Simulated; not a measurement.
The gradient vanishes at this geometry of Ge2F2.

```xyz
4

Ge     0.0000     0.0000    -1.4113
Ge     0.0000     0.0000     1.4113
F      1.4106     0.0000     0.0000
F     -1.4106     0.0000     0.0000
```
Charge 0, spin multiplicity 1.

Question: Minimum or saddle, according to PBE0-D3(BJ)/def2-TZVP, restricted?

Answer: First-order saddle, 264i cm⁻¹. Modes (cm⁻¹): 264i, 141, 184, 195, 426, 428. The lowest imaginary mode moves mainly F4, F3. Stepping along it and relaxing lowers the energy by 42.7 kcal/mol: the atoms rearrange to a network that is three-dimensional, 5 bonds (2 F with 2 neighbours, 2 Ge with 3 neighbours), and the point group is then C2v (minimum). The finite-difference Hessian keeps the D3 coordination weights fixed. At the first point: The multiplicity was held at 1; other spin states were not compared, and one may lie lower.
